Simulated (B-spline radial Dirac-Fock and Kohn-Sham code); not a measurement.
## Binding energies of Es⁶⁺ at several levels of theory

System: the Es⁶⁺ ion, configuration 1s2 2s2 2p6 3s2 3p6 3d10 4s2 4p6 4d10 4f14 5s2 5p6 5d10 5f7 6s2 6p6.

The density-functional columns are spherical, spin-unpolarised Dirac-Kohn-Sham results without Breit or QED terms: −ε is minus the orbital energy of the initial state and ΔSCF the difference of two total energies. The reference in the last column comes from Dirac-Fock energy differences between relaxed states, corrected for Breit and QED terms. All numbers are from a radial atomic solver, in eV; a selection of levels is shown. The Kohn-Sham columns are given as differences from the reference. For the 1s level of heavy atoms much of the gap between ΔSCF and the reference is the Breit and QED part, -956.0 eV here; for other levels the error of the functional can be larger.

| level | PBE −ε − DF | PBE ΔSCF − DF | LDA −ε − DF | LDA ΔSCF − DF | Dirac-Fock |
| --- | --- | --- | --- | --- | --- |
| K | +184.1 | +1063.9 | +85.2 | +961.2 | 138490.4 |
| L1 | -170.5 | +1.7 | -187.4 | -14.8 | 26891.7 |
| L2 | -89.5 | +139.1 | -98.4 | +130.3 | 25963.5 |
| L3 | -157.0 | +11.1 | -160.1 | +8.3 | 20482.4 |
| M1 | -123.7 | -69.9 | -128.2 | -74.3 | 7089.7 |
| M2 | -97.6 | -38.9 | -99.6 | -40.8 | 6667.6 |
| M3 | -103.2 | -54.3 | -103.7 | -54.6 | 5370.3 |
| M4 | -78.0 | -18.9 | -77.8 | -18.6 | 4719.9 |
| M5 | -82.0 | -26.0 | -81.7 | -25.6 | 4471.6 |
| N1 | -76.5 | -51.6 | -78.5 | -53.6 | 1989.2 |
| N2 | -65.5 | -40.4 | -66.5 | -41.3 | 1794.0 |
| N3 | -64.0 | -41.6 | -64.8 | -42.3 | 1440.3 |
| N4 | -49.0 | -26.1 | -49.0 | -26.2 | 1133.4 |
| N5 | -48.7 | -26.5 | -48.8 | -26.6 | 1070.3 |
| N6 | -27.2 | -3.7 | -26.7 | -3.2 | 664.4 |
| N7 | -27.7 | -4.5 | -27.2 | -4.0 | 647.5 |
| O1 | -32.9 | -19.2 | -32.6 | -18.9 | 537.6 |
| O2 | -26.7 | -13.3 | -26.2 | -12.7 | 455.6 |
| O3 | -27.7 | -15.3 | -27.7 | -15.3 | 365.4 |
| O4 | -16.2 | -4.5 | -16.0 | -4.3 | 242.0 |
| O5 | -16.2 | -4.7 | -16.1 | -4.6 | 228.3 |
| O6,7 | -7.4 | +2.4 | -7.1 | +2.7 | 93.55 |
| P1 | -11.6 | -3.0 | -11.2 | -2.6 | 147.5 |
| P2 | -6.9 | +1.1 | -6.5 | +1.6 | 118.1 |
| P3 | -6.2 | +1.1 | -5.8 | +1.5 | 99.30 |

Values without a named source are computed, but for edge energies of neutral atoms, which are taken from tables.

Cost: one of the runs behind this took 16 s (wall time) on one thread of Arm Neoverse V1. The host was shared with other jobs.
